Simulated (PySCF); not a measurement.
NMR data simulated for an unnamed compound:

1H NMR (600 MHz, computed): δ 4.23 (br, 2H), 4.18 (t, 3H), 2.46 (s, 9H), -0.82 (m, 2H).

13C{1H} NMR (computed): δ 48.8 (CH3), -17.4 (CH2).

PySCF calculation with σ from GIAO-KT2/pcSseg-1 and PBE0-D3(BJ)/def2-SVP structure; relativity neglected, no solvent, equivalent nuclei averaged, one computed conformer.

Shifts are taken against calculated references (same method and geometry level): 1H (σ = 31.18 ppm), 13C (σ = 183.22 ppm) vs TMS.

Which of these does the molecule contain: an aldehyde, a Si–H bond, an S-methyl group, an N-methyl group, a tert-butyl group?

Answers


- An aldehyde: no.
- A Si–H bond: yes (δH 4.18 (t)).
- An S-methyl group: no.
- An N-methyl group: yes (δC 48.8; δH 2.46 (s)).
- A tert-butyl group: no.

The data belong to SMILES C[N+](C)(C)[AlH2-][CH2][SiH3], C$_{4}$H$_{16}$AlNSi; they needn't prove each group on their own.

Carbon signals by region: 2 below 50 ppm.

Hydrides on Al or Ga are broadened by the quadrupolar metal nucleus. Shifts are as computed. Against solution values, carbons near 30 ppm lie about +2 ppm off and those near 130 ppm about -5 ppm. Of 1309 compounds with measured shifts, 239 miss one by over three times the rms of a fit or turn the order of signals round; such compounds aren't used in these exercises. No couplings were computed; multiplicities are counted from neighbouring protons, with m where these are inequivalent, close in shift, in a saturated or five-membered ring or joined by F or P, and br s for small geminal =CH2 splittings.

The KT2/pcSseg-1 NMR shielding run behind this (23 atoms in its input) took 1.7 min of wall time on one thread of Arm Neoverse N1, with a peak memory of 0.78 GiB. The host was shared with other jobs, which can slow a run.
